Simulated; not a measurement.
The numbers below are computed, except where a source is named.
Species: Mn II. Configuration: [Ne] 3s2 3p5.75 3d5 4s1 4p0.25 (fractional occupations, a model configuration).

Code: a radial shooting solver on a logarithmic mesh with Libxc functionals. Model: scalar-relativistic Kohn-Sham, r2SCAN, spin-polarised, spherical densities, finite nucleus; open shells are filled with parallel spins first; meta-GGA in the generalised Kohn-Sham scheme; Fermi nuclear charge, rms radius 3.7057 fm.

Energy parts (Ry):
| part | energy |
|---|---|
| total | -2316.00549 |
| kinetic | 2341.71859 |
| electron-nucleus | -5511.97659 |
| Hartree | 958.67874 |
| exchange-correlation | -104.42624 |

Orbitals (lengths in bohr, moments of r in powers of bohr; r(max) is where P^2 peaks; r(90%) holds 90 % of the orbital's charge):
| orbital | occ. | eigenvalue (Ry) | r(max) | <r^4> | r(90%) |
|---|---|---|---|---|---|
| 1s up | 1 | -475.0181 | 0.03988 | 0.00006421 | 0.109 |
| 1s down | 1 | -475.0046 | 0.03988 | 0.00006420 | 0.109 |
| 2s up | 1 | -56.10423 | 0.2323 | 0.01487 | 0.433 |
| 2s down | 1 | -55.89081 | 0.2320 | 0.01467 | 0.431 |
| 2p up | 3 | -47.52361 | 0.1885 | 0.01158 | 0.405 |
| 2p down | 3 | -47.35143 | 0.1883 | 0.01138 | 0.404 |
| 3s up | 1 | -7.46054 | 0.7346 | 1.115 | 1.27 |
| 3s down | 1 | -6.90448 | 0.7369 | 1.150 | 1.28 |
| 3p up | 3 | -5.06221 | 0.7510 | 1.583 | 1.38 |
| 3p down | 2.75 | -4.50837 | 0.7546 | 1.641 | 1.40 |
| 3d up | 5 | -1.37944 | 0.7563 | 6.982 | 1.94 |
| 3d down | 0 | -0.82957 | 0.7697 | 10.61 | 2.09 |
| 4s up | 1 | -1.00248 | 2.311 | 106.8 | 3.99 |
| 4p up | 0.25 | -0.60078 | 2.765 | 242.8 | 4.89 |

The highest occupied level is 4p up at -8.174 eV. The configuration is held as typed, so some empty levels lie below it. Spin moment in Bohr magnetons: 6.5. The density falls to 0.001 e/bohr^3 at r = 4.02 bohr. The electron density at the nucleus is 1.325e+04 e/bohr^3 (large components only). The spin density at the nucleus is 6.543 e/bohr^3 (1s -0.058, 2s -2.710, 3s 1.933, 4s 7.378). Summed over all electrons, <r^2> = 27.43 bohr^2, which gives a Langevin (diamagnetic) susceptibility term of -21.7 x 10^-6 cm^3/mol.

Cost: the run behind this took 0.13 s on one thread (processor not recorded).
